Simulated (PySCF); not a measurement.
Isomers of C10H22N2Si, mass 198.155 u with the commonest isotopes. The calculation used PBE0-D3(BJ)/def2-SVP geometry optimisation, gas phase in PySCF 2.14.0. One conformer each, none proved a minimum here; rigid rotors.

**Question.** Order these by out-of-plane moment Σ m c² = (Ia + Ib − Ic)/2, smallest first.
A. Si(vinyl)2(NHiPr)2, `C(=C)[Si](NC(C)C)(C=C)NC(C)C`
B. SiMe2(pyrrolidide)2 (`C[Si](C)(N1CCCC1)N1CCCC1`)
C. Si(vinyl)2(NMeEt)2 (`C=C[Si](C=C)(N(C)CC)N(C)CC`)

**Answer.** A (172.16 u·Å²), B (174.41 u·Å²), C (272.72 u·Å²).

**Question.** Order these by rotational constant B, largest first.
A. Si(vinyl)2(NHiPr)2, `C=C[Si](C=C)(NC(C)C)NC(C)C`
B. Si(vinyl)2(NMeEt)2, `[Si](N(CC)C)(C=C)(C=C)N(CC)C`
C. SiMe2(pyrrolidide)2 (`C[Si](C)(N1CCCC1)N1CCCC1`)

**Answer.** A (555.4 MHz), B (541.4 MHz), C (481.3 MHz).

**Question.** Order these by dipole moment, largest first.
A. Si(vinyl)2(NHiPr)2 (`C=C[Si](C=C)(NC(C)C)NC(C)C`)
B. Si(vinyl)2(NMeEt)2 (`C=C[Si](C=C)(N(C)CC)N(C)CC`)
C. SiMe2(pyrrolidide)2, `C[Si](C)(N1CCCC1)N1CCCC1`

**Answer.** C (0.46 D), B (0.24 D), A (0.01 D).

```csv
SMILES,point group,Ia (u·Å²),Ib (u·Å²),Ic (u·Å²),κ,μa (D),μb (D),μc (D)
C=C[Si](C=C)(N(C)CC)N(C)CC,C1,652.75,933.50,1040.82,-0.61,0.15,0.15,0.10
C[Si](C)(N1CCCC1)N1CCCC1,near C2,508.51,1050.10,1209.80,-0.78,0.02,0.46,0.03
C=C[Si](C=C)(NC(C)C)NC(C)C,near C2,651.77,910.01,1217.45,-0.22,0.00,0.00,0.01
```

Timing: 3 timed runs behind this (PBE0-D3(BJ)/def2-SVP geometry optimisation; inputs of 35 atoms) took 5.2 to 6.2 min of wall time each, on 2 threads of AMD EPYC 9R45 or Intel Xeon 6975P-C. The hosts were shared with other jobs.
